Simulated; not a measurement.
## A rate constant, worked out

An elementary step of SiH₂SOF₂, singlet (SiH₂SOF₂ ([OH][Si]([F])([F])[SH]) → SiOF₂ ([O][Si]([F])[F]) + H₂S (still joined by a long Si–S bond); Si–S, O–H broken or loosened, S–H formed or tightened). The start structure is the reactant molecule, and the electronic barrier above it is 2.363 eV by CCSD(T) at an estimated basis limit (MP2 extrapolated from triple and quadruple zeta, plus CCSD(T) − MP2 in triple zeta). Program: an electronic-structure code. Basis: def2-TZVPP and def2-QZVPP. Cores are frozen in the correlated methods. Extrapolation: Hartree–Fock as exp(−7.88 √X), correlation as X^−2.97. Harmonic wavenumbers at PBE0-D4/def2-TZVP, in cm⁻¹:

Start: 169, 195, 203, 300, 322, 333, 350, 551, 752, 814, 857, 989, 1006, 2708, 3929.

Saddle: 591i, 138, 223, 246, 331, 348, 433, 452, 608, 815, 969, 1154, 1241, 1965, 2704.

(1) Work out the transition-state-theory rate constant at 500 K from these numbers alone (harmonic vibrations; rotation, path degeneracy and anharmonicity left out), and the Wigner tunnelling factor. Use 1 cm⁻¹ = 1.2398 × 10⁻⁴ eV and k_B = 8.617 × 10⁻⁵ eV/K.

No T1 diagnostic of these runs exceeds 0.015.

Answers

(1) Zero-point energies, half the sums: start 13478/2 cm⁻¹ = 0.8355 eV; saddle, real modes only, 11627/2 cm⁻¹ = 0.7208 eV.
Barrier with zero-point energy: 2.363 + 0.7208 − 0.8355 = 2.2483 eV.
k_BT = 0.04309 eV, so the barrier is 52.18 k_BT.
Vibrational partition functions from the zero-point level, ln q = −Σ ln(1 − exp(−hν/k_BT)): start 5.263, saddle 4.568.
k = (k_BT/h) exp(ln q‡ − ln q) exp(−E0/k_BT), with log₁₀(k_BT/h in s⁻¹) = 13.02: log₁₀ k = 13.02 + (-0.695 − 52.18)/2.3026 = -9.94, so k ≈ 1 × 10^(-10) s⁻¹.
Wigner factor: 1 + (hν‡/k_BT)²/24 = 1 + (1.70)²/24 = 1.12. A change of 1 kcal/mol (0.043 eV) in the barrier would change k by a factor of 2.7 at this temperature.

Labels in which every atom is bracketed show which atoms are joined, not bond orders.

For scale, one of the runs: CCSD(T)/def2-TZVPP, 205 basis functions, launched by `dft run in.yaml --threads 4 --pin off --events-out ev --progress --plain --max-ram 9574MiB`. The run took 2.5 min on 4 CPU threads of an AMD EPYC (shared host), with 2.7 GiB of host memory at its peak.
